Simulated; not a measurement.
B₂O₅H₄, relaxed as a singlet with RKS PBE-D4/def2-SVP, starting from the GFN1-xTB geometry. Force threshold 0.02 eV/Å.

The structure holds 2 bonds between oxygen atoms, so isomers without such links may lie far lower. Another isomer (singlet) lies 4.17 eV lower at PBE0-D4/def2-TZVP; other spin states weren't run for this one.

Start:

| atom | x (Å) | y (Å) | z (Å) |
| --- | --- | --- | --- |
| B1 | -1.5734 | 0.0112 | 1.3102 |
| B2 | 1.2508 | 0.3687 | -0.9664 |
| O3 | 0.7796 | -0.4786 | 1.1858 |
| O4 | 1.2698 | 0.1365 | -2.2953 |
| O5 | -1.9022 | -1.1189 | 0.6718 |
| O6 | -0.2587 | 0.4051 | 1.5483 |
| O7 | 0.7675 | -0.6924 | -0.1987 |
| H8 | -2.3761 | 0.7728 | 1.7012 |
| H9 | -1.1486 | -1.6320 | 0.3558 |
| H10 | 1.6006 | 1.3822 | -0.4579 |
| H11 | 1.5908 | 0.8455 | -2.8548 |

| step | energy (eV) | largest force component (eV/Å) | SCF passes |
| --- | --- | --- | --- |
| 1 | -11631.5695 | 1.288 | 18 |
| 2 | -11631.6859 | 0.789 | 20 |
| 3 | -11631.6900 | 0.771 | 27 |
| 4 | -11631.7280 | 0.283 | 19 |
| 5 | -11631.7433 | 0.246 | 20 |
| 6 | -11631.7444 | 0.191 | 20 |
| 7 | -11631.7559 | 0.123 | 21 |
| 8 | -11631.7607 | 0.124 | 20 |
| 9 | -11631.7645 | 0.281 | 21 |
| 10 | -11631.7673 | 0.343 | 21 |
| 11 | -11631.7715 | 0.179 | 20 |
| 12 | -11631.7741 | 0.068 | 20 |
| 13 | -11631.7746 | 0.080 | 19 |
| 14 | -11631.7748 | 0.066 | 20 |
| 15 | -11631.7751 | 0.025 | 22 |
| 16 (rejected) | -11631.7747 | 0.043 | 21 |
| 17 | -11631.7752 | 0.004 | 22 |

Force components are those of the run's own axes.

End:

```xyz
11

B    -1.728   -0.064    1.464
B     1.392    0.413   -1.166
O     0.480   -0.477    0.782
O     1.444    0.434   -2.520
O    -1.985   -1.378    1.314
O    -0.492    0.534    1.202
O     0.458   -0.494   -0.659
H    -2.566    0.721    1.856
H    -1.179   -1.838    0.997
H     2.072    1.083   -0.418
H     2.105    1.065   -2.851
```

By distances, no bond broke or formed. The bond that changes most is O3–O6, from 1.41 to 1.46 Å (atoms count from 1).

No frequencies were taken in this run, so the end may be a saddle point.

Hardware: 4 threads of Arm Neoverse V2 on a shared host. Wall time 15 s.
